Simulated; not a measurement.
Exchange energies: the exact (Fock) value of the Kohn-Sham orbitals and density-functional approximations, as 100 (|E| - |E exact|)/|E exact|, negative where the magnitude is too small. Species: As [Ar] 3d10 4s2 4p3; C4+ [He]. Calculated with a radial shooting solver on a logarithmic mesh with Libxc functionals: non-relativistic Kohn-Sham, r2SCAN, spin-polarised, spherical densities, point nucleus; meta-GGA in the generalised Kohn-Sham scheme. Every spin shell is full or empty, so the densities are truly spherical. Functionals are evaluated on that one density, not self-consistently.

functional	As	C4+
exact (hartree)	-81.4371	-3.52318
LDA	-5.64	-14.11
revPBE	-0.11	-0.35
RPBE	-0.04	-0.13
PW91	+0.12	-1.52
OPTX	+0.90	-0.42
AM05	-5.15	-10.89
G96	+0.41	-0.20
EV93	+0.19	+4.05
APBE	+0.56	-0.26
TPSS	+0.03	+0.13
revTPSS	-0.69	+0.11
SCAN	+0.32	+0.14
MS2	-0.31	+0.19
Tao-Mo	-0.53	+0.19

Time and hardware: of two timed runs behind this, the shorter took 0.11 s of wall time and the longer 0.28 s, on one thread (processor not recorded).
